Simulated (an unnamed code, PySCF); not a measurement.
C4H11BO (SMILES CCB(C)OC), singlet, at a GFN2-xTB geometry, atoms displaced at random by about 0.03 Å a coordinate. Base run: HF/STO-3G, gradient (PySCF).

PySCF was given this input:
```python
from pyscf import gto, scf

mol = gto.M(
    atom='''
B     0.26287387    0.21002801    0.28989185
C     0.48954750    1.55100123    0.97286398
H     1.32346785    1.55972458    1.72917874
H    -0.37061691    1.92621078    1.46317497
H     0.83471395    2.33698364    0.20698175
C    -0.81510036    0.07377747   -0.81502559
C    -1.65872897    1.16479650   -1.26826092
H    -1.55818877   -0.82284863   -0.52050279
H    -0.38046012   -0.43854050   -1.71596756
H    -1.00968765    2.05167219   -1.63449819
H    -2.19984360    1.58203518   -0.42056348
H    -2.36122852    0.97000438   -2.00582066
O     0.97817545   -0.80871520    0.70432777
C     0.97613498   -2.11895596    0.21333386
H     1.15411683   -2.18256158   -0.80947621
H     1.72998415   -2.76886138    0.78344083
H    -0.07095685   -2.60234553    0.44227758
''',
    basis='sto-3g',
    verbose=4,
)

mf = scf.RHF(mol)
mf.kernel()
g = mf.nuc_grad_method()
grad = g.kernel()
```

Programs used: unnamed code, PySCF; a row that names a program was run with it.

The coordinate followed is z of atom 16.

The base run was repeated with changes; each row names its change, and settings that it needs were set with it.

```csv
change,dE/dx (Eh/bohr),net force (Eh/bohr)
base,0.021853,0.000000
conv_tol = 1e-11,0.021853,0.000000
code = unnamed,0.021853,0.000000
density fitting = on,0.021856,0.000000
finite difference step (bohr) = 0.2; conv_tol = 1e-11,0.021723,-
finite difference step (bohr) = 0.05; conv_tol = 1e-11,0.021844,-
finite difference step (bohr) = 0.01; conv_tol = 1e-11,0.021852,-
finite difference step (bohr) = 1e-3; conv_tol = 1e-11,0.021853,-
conv_tol = 1e-4,0.021846,0.000000
density fitting = on; auxbasis_response = off,0.021835,0.002588
finite difference step (bohr) = 1e-4; conv_tol = 1e-11,0.021853,-
finite difference step (bohr) = 1e-5; conv_tol = 1e-11,0.021853,-
```

The net force is zero for an exact gradient.
